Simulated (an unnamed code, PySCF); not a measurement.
HClFGaO (SMILES [OH][Ga]([F])[Cl]), singlet, geometry from GFN2-xTB (such geometries of metal compounds can be far from the true shape). Base run: CASSCF(4,4)/STO-3G (PySCF).

The PySCF input:
```python
from pyscf import gto, scf, mcscf
import numpy

mol = gto.Mole()
mol.atom = '''
    Ga    0.04115177   -0.20647953    0.12911652
    F    -1.25848463   -1.40073536    0.20520878
    Cl   -0.16447060    1.56060113   -0.91195305
    O     1.43507699   -0.74075535    1.02477718
    H     1.36604110   -1.59669267    1.45549337
'''
mol.basis = 'sto-3g'
mol.verbose = 4
mol.build()

mf = scf.RHF(mol)
mf.kernel()
mc = mcscf.CASSCF(mf, 4, 4)
mc.fix_spin_(ss=0.0)
mc.kernel()
occ = numpy.linalg.eigvalsh(mc.fcisolver.make_rdm1(mc.ci, mc.ncas, mc.nelecas))[::-1]
ss = mc.fcisolver.spin_square(mc.ci, mc.ncas, mc.nelecas)[0]
print('natural occupations', occ.round(4), ' <S^2>', round(ss, 4))
```

Programs used: unnamed code, PySCF; a row that names a program was run with it.

Variants of this job, named by their change:

| change | ΔE vs base (kcal/mol) | natural occupations | <S^2> of the state | outcome |
|---|---|---|---|---|
| base | 0.000 | 1.98 1.94 0.06 0.01 | 0.00 | converged |
| active space = 2 electrons, 3 orbitals | 9.05 | 1.95 0.05 0.00 | 0.00 | converged |
| fix_spin_ = off | 0.000 | 1.98 1.94 0.06 0.01 | 0.00 | converged |
| start = MP2 natural orbitals | -3.41 | 1.98 1.95 0.05 0.02 | 0.00 | converged |
| correction = SC-NEVPT2 | -61.62 | 1.98 1.94 0.06 0.01 | 0.00 | converged |
| orbitals = fixed (CASCI); correction = SC-NEVPT2 | ___ | ___ | 0.00 | converged |
| code = unnamed | -3.41 | - | - | converged |
| solver = newton | 0.000 | 1.98 1.94 0.06 0.01 | 0.00 | converged |
| code = unnamed; correction = SC-NEVPT2, all electrons | ___ | - | - | converged |
| active space = 4 electrons, 6 orbitals | - | - | - | not converged |
| active space = 6 electrons, 8 orbitals | ___ | ___ | 0.00 | converged |

Question: Fill in the missing entries.

Answer: 
- orbitals = fixed (CASCI); correction = SC-NEVPT2, ΔE vs base (kcal/mol): -56.11
- orbitals = fixed (CASCI); correction = SC-NEVPT2, natural occupations: 2.00 1.99 0.01 0.00
- code = unnamed; correction = SC-NEVPT2, all electrons, ΔE vs base (kcal/mol): -55.18
- active space = 6 electrons, 8 orbitals, ΔE vs base (kcal/mol): -14.71
- active space = 6 electrons, 8 orbitals, natural occupations: 1.97 1.96 1.92 0.10 0.04 0.02 0.00 0.00

Active orbitals are taken around the Fermi level unless the row says otherwise; CASSCF can end in different local minima, and two programs can end on different orbitals. State-averaged rows give the lowest state.
